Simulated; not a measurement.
`OB([SiH3])CF` + `FCC=[Se]` → `OB(F)CF` + `[SiH3]CC=[Se]`  (redistribution)

Gas-phase electronic energies from the program, PBE0-D4/def2-TZVP geometries. CBS: MP2 limit from def2 TZ/QZ plus the TZ coupled-cluster correction, frozen cores. For Se outer-core shells are correlated without core-valence functions, which leaves a few kJ/mol of doubt a bond. Scalar relativity is left out up to krypton. Each species was taken in one conformer, which may not be the lowest.

`OB([SiH3])CF`:

Cartesian coordinates in Å:
```
O 0.555 -0.581 1.702
B 0.129 -0.306 0.445
Si 0.054 1.579 -0.320
C -0.314 -1.554 -0.407
F -0.724 -1.193 -1.687
H 0.819 0.192 2.207
H 0.932 1.713 -1.513
H -1.334 1.950 -0.708
H 0.521 2.558 0.708
H -1.145 -2.083 0.079
H 0.507 -2.275 -0.504
```

`FCC=[Se]`:

Z-matrix (Å, degrees):
```
C
C 1 1.480
F 1 1.362 2 114.1
H 1 1.100 2 108.9 3 121.8
H 1 1.100 2 108.9 3 -121.8
Se 2 1.745 1 127.2 3 0.0
H 2 1.091 1 112.7 3 180.0
```

`OB(F)CF`:

Z-matrix (Å, degrees):
```
C
F 1 1.396
B 1 1.578 2 109.9
H 1 1.095 2 108.1 3 122.2
H 1 1.095 2 108.1 3 -122.2
F 3 1.327 1 119.1 2 179.9
O 3 1.343 1 122.4 2 -0.1
H 7 0.963 3 111.4 1 0.0
```

`[SiH3]CC=[Se]`:

Z-matrix (Å, degrees):
```
Si
C 1 1.905
H 1 1.482 2 109.0
H 1 1.486 2 108.7 3 120.4
H 1 1.485 2 109.4 3 -120.2
C 2 1.465 1 108.7 3 65.3
H 2 1.092 1 107.0 3 -56.1
H 2 1.095 1 106.5 3 -174.1
Se 6 1.759 2 126.4 1 -95.6
H 6 1.091 2 115.4 1 81.2
```

```csv
species,HF/def2-QZVPP energy (Eh)
`OB([SiH3])CF`,-529.44476
`FCC=[Se]`,-2576.84771
`OB(F)CF`,-338.32642
`[SiH3]CC=[Se]`,-2768.07272
```

Question: Work out ΔE.

Answer: ΔE = (-338.32642) + (-2768.07272) − (-529.44476) − (-2576.84771) = -0.10667 Eh = -2.90 eV. CCSD(T)/CBS gives -2.86 eV.

Largest T1 diagnostic among the species: 0.016.

From PBE to PBE0 (25 % exact exchange), in def2-TZVPP and without D4, ΔE moves by −0.10 eV. The D4 term adds −0.03 eV with B3LYP and −0.02 eV with PBE0; it sums over pairs of atoms, weighted by their polarisabilities, and B3LYP, whose exchange is more repulsive, gets the larger term.

B3LYP here is the variant with VWN-RPA as its local correlation; programs differ in this.

Wall times of runs on species here (7 to 11 atoms): PBE0-D4/def2-TZVPP single point (4 runs), 1.1 to 3.1 s each on 2 to 4 threads; MP2/def2-QZVPP single point (4 runs), 7.5 to 22 s each on 2 to 4 threads; PBE0-D4/def2-TZVP relaxation (4 runs), 14 to 23 s each on 2 to 4 threads; PBE0-D4/def2-TZVP vibrational analysis (2 runs), 46 s to 1.8 min each on 2 threads; CCSD(T)/def2-TZVPP single point (4 runs), 37 s to 2 min each on 2 to 4 threads. They ran on various AMD EPYC and Arm Neoverse processors. The hosts were shared, so the times are rough. The program was a development build.
